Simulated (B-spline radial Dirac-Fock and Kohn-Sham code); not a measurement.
Auger decay of the 3p1/2 hole in Lr²⁺

System: Lr²⁺ in the configuration 1s2 2s2 2p6 3s2 3p6 3d10 4s2 4p6 4d10 4f14 5s2 5p6 5d10 5f14 6s2 6p6 7s1.

Input of the calculation (task.json; shells as n, l, electrons):

```json
{"items": [{
  "Z": 103,
  "q": 2,
  "cfg": [[1, 0, 2], [2, 0, 2], [2, 1, 6], [3, 0, 2], [3, 1, 6], [3, 2, 10], [4, 0, 2], [4, 1, 6], [4, 2, 10], [4, 3, 14], [5, 0, 2], [5, 1, 6], [5, 2, 10], [5, 3, 14], [6, 0, 2], [6, 1, 6], [7, 0, 1]],
  "A": 266,
  "rrms": 5.9465,
  "do": ["binding", "quiet", "decay"],
  "holes": ["K", "L1", "L2", "L3", "M1", "M2", "M3", "M4", "M5", "N1", "N2", "N3", "N4", "N5", "N6", "N7"]
}]}
```

Launch: `python xray_run.py task.json out`

Calculated with a radial B-spline solver, using one-electron (LDA, Dirac) transition rates at Dirac-Fock energies. Kinetic energies are configuration averages from the vacuum level; the two-hole energies are estimated from single-hole states.

```
transition  kinetic energy (eV)  width (meV)  share (%)
   M2-M4N1                38.42          834        4.9
   M2-M4N2                250.4          867        5.1
   M2-M3N4                342.3          213        1.3
   M2-M3N5                422.4          340        2.0
   M2-M5N2                548.7          975        5.8
   M2-M4N3                703.9          380        2.2
   M2-M3N6                856.1          452        2.7
   M2-M3N7                879.4          339        2.0
   M2-M4N4               1034.9          274        1.6
   M2-M4N5               1112.3          590        3.5
   M2-M4N6               1550.1         2650       15.6
   M2-M4N7               1569.9         4220       24.9
   M2-M4O1               1732.3          219        1.3
   M2-M4O2               1823.4          187        1.1
   M2-M5N6               1846.3          174        1.0
   M2-M4O5               2095.0          130        0.8
   M2-M5O2               2122.2          155        0.9
   M2-M4O6               2249.4          262        1.5
   M2-M4O7               2252.0          428        2.5
   M2-N2N3               3919.4          166        1.0
   M2-N2N4               4255.0          171        1.0
   M2-N2N5               4327.0          261        1.5
   M2-N2N7               4783.3          171        1.0
   M2-N6N7               6076.7          177        1.0
```

Coster-Kronig rates are the weakest part of this model and often come out 1.5 to 2.5 times too large. The listed channels hold 86 % of the non-radiative rate. Summed by principal shells, of 16.9 eV in all: MMN 75.5 %, MMO 11.7 %, MNN 8.4 %, MNO 2.9 %, MMP 0.9 %, MNP 0.3 %.
